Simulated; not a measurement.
Species: Es II. Configuration: [Rn] 5f8.5 7s2 7p1.5 (fractional occupations, a model configuration).

Calculated with a radial shooting solver on a logarithmic mesh with Libxc functionals: scalar-relativistic Kohn-Sham, PBEsol, spin-unpolarised, spherical densities, finite nucleus; Fermi nuclear charge, rms radius 5.85 fm (estimated from 0.836 A^(1/3) + 0.57 fm).

Energy parts (eV):
part                       energy
total                  -919347.42
kinetic                1117070.13
electron-nucleus      -2358142.79
Hartree                 336173.05
exchange-correlation    -14447.81

Orbitals (lengths in bohr, moments of r in powers of bohr; r(max) is where P^2 peaks):
orbital,occ.,eigenvalue (eV),r(max),<1/r>
1s,2,-138970.8,0.007068,140.8
2s,2,-26767.71,0.04298,33.24
2p,6,-21627.75,0.03757,26.56
3s,2,-6934.629,0.1223,12.16
3p,6,-5531.496,0.1270,10.31
3d,10,-4446.971,0.1042,9.473
4s,2,-1859.542,0.2713,5.331
4p,6,-1402.457,0.2936,4.592
4d,10,-989.5124,0.2961,4.144
4f,14,-569.1884,0.2535,3.806
5s,2,-446.4292,0.5529,2.466
5p,6,-299.8257,0.6182,2.101
5d,10,-158.5935,0.6892,1.769
6s,2,-80.9179,1.148,1.072
6p,6,-44.6538,1.374,0.8479
5f,8.5,-29.0219,0.8316,1.259
7s,2,-14.4274,2.726,0.4146
7p,1.5,-8.0522,3.584,0.3097

The highest occupied level is 7p at -8.052 eV. The electron density at the nucleus is 1.254e+07 e/bohr^3 (large components only).

The calculation behind this took 0.21 s (wall time) on one thread (processor not recorded).
